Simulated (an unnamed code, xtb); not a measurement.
PBE against PBE0 for GeF2Cl2, multiplicity 1. Each level is taken at its own relaxed geometries (xtb for GFN2-xTB; the unnamed code for the rest; where no basis is named, def2-TZVP; DFT functionals carry a dispersion term only where D3 is named).

The structure compared is the lowest at PBE0 among those that both levels reach and that pass the checks made (modes over 15 cm⁻¹, clear bonding, no singlet with degenerate open orbitals and, where defined, T1 under 0.022 for singlets or 0.03 for open shells and <S²> within 0.1 of the pure value). Its geometry at PBE0:

```xyz
5

Ge     0.0361     0.0361     0.0000
F      1.2679     0.2528     1.1588
F      0.2528     1.2679    -1.1588
Cl    -1.8320     0.2752     0.9229
Cl     0.2752    -1.8320    -0.9229
```
Charge 0, spin multiplicity 1.

```csv
quantity,GFN2-xTB,PBE,PBE0,PBE − PBE0
"C2v saddle (square planar, trans Cl/F, Cl/F; mode on F atoms) above the C2v minimum (kcal/mol)",-,42.6,47.8,-5.2
mean Cl–Ge bond (Å),2.075,2.120,2.097,+0.023
mean F–Ge bond (Å),1.743,1.730,1.705,+0.025
highest mode (cm⁻¹),465,717,765,-47
harmonic zero-point energy (kcal/mol),3.41,4.59,4.89,-0.29
```

A dash: that level gave no like point that passes the checks.

Energy differences are electronic, without zero-point terms. The ab initio and DFT runs are restricted. Only some starts were tried; other isomers or loose complexes may lie lower. Modes are matched by rank, not by symmetry. 

PBE0 is itself an approximate functional, so these are differences between two approximations. Differences are taken before rounding.
Bonds are judged by distance (1.2 times the sum of covalent radii, 1.32 for bridging hydrogen, 1.5 where pieces are held stiffly; atoms across a flat four-ring of two O, N, S or halogen bridges, and doubly bridged s-block atoms, are not joined).
